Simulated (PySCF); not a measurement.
F3Ga, triplet, at a GFN2-xTB geometry (such geometries of metal compounds can be far from the true shape) (a higher spin typed on purpose: for a closed-shell molecule this is an excited state); PBE0/6-31G in PySCF.

A correct input:

Here is a job for PySCF.
```python
from pyscf import gto, scf, dft

mol = gto.Mole()
mol.atom = '''
    Ga   -0.04215354   -0.27733419    0.26312251
    F    -1.87966765   -0.45010959   -0.39611993
    F     0.09938708    1.36647382   -0.78632843
    F     1.92547612    0.03889799    0.27613747
'''
mol.basis = '6-31g'
mol.spin = 2
mol.verbose = 3
mol.build()

mf = dft.UKS(mol)
mf.xc = 'pbe0'
mf.kernel()
```

It converges to -2223.38043 Eh.

Edit:
```diff
 mf = dft.UKS(mol)
-mf.xc = 'pbe0'
+mf.xc = '25*HF + 0.75*PBE, PBE'
 mf.kernel()
```

What does the program do after this edit?

Exact exchange was typed in per cent. The run doesn't converge: `SCF not converged.`.

Edit:
```diff
 mf = dft.UKS(mol)
-mf.xc = 'pbe0'
+mf.xc = '0.25*HF + 0.75*PBE + PBE'
 mf.kernel()
```

Predict the outcome of the edited job.

The text has no comma between exchange and correlation. The run ends without an error, but with the wrong result: -2330.53592 Eh against -2223.38043 Eh for the correct input (-107.16 Eh). Signs: functional in use 0.25*HF + 0.75*PBE + PBE in place of pbe0.
